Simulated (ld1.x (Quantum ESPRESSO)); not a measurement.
# beryllium (Be): excitation energies, all-electron against TM

```
Element                 : beryllium
Generator               : ld1.x (Quantum ESPRESSO) 7.5
Type                    : norm-conserving Troullier–Martins (Kleinman–Bylander form)
Functional              : PBEsol
Relativity              : scalar-relativistic
Frozen core             : none
Valence charge          : 4
Reference configuration : 1s2 2s2 2p0
Partial waves           : 2p (bound, empty): rc 4.20 bohr; 1s (bound): rc 0.30 bohr
Local potential         : the s channel
Core correction         : none
```

Occupied shells without a wave of their own: 2s. They enter only through the test configuration that unscreens the potential.

Energies are relative to the spin-unpolarised reference configuration 1s2 2s2 2p0; without spin polarisation the order of configurations can differ from experiment. Not all tests gave a result: 3 of 7 tests not solved or not reliable. Left out of the table: 1s2 2s0 2p1 (solver errors, printed error -4.0 eV); 1s2 2s0 2p2 (solver errors, printed error -14.1 eV); 1s2 2s1 2p1 (solver errors, printed error -3.4 eV).

```tsv
valence configuration	charge	ΔE all-electron (eV)	error AE − PS (meV)
1s2 2s1 2p0	+1	9.458	+4.0
1s2 2s0 2p0	+2	27.184	+11
1s2 2s1.5 2p0	+0.5	3.721	+1.7
1s1 2s2 2p0	+1	127.369	+3.8
```

Levels in the configuration 1s2 2s1.5 2p0:

```json
{"level": "1s", "all-electron (eV)": "-110.804", "pseudo (eV)": "-110.812"}
{"level": "2s", "all-electron (eV)": "-9.406", "pseudo (eV)": "-9.402"}
```

A Bessel basis up to 400 Ry misses an occupied level by 0.03 Ry, so cutoffs and ghosts were not judged.

The run behind this needed 0.71 s (wall time) on one thread (processor not recorded).
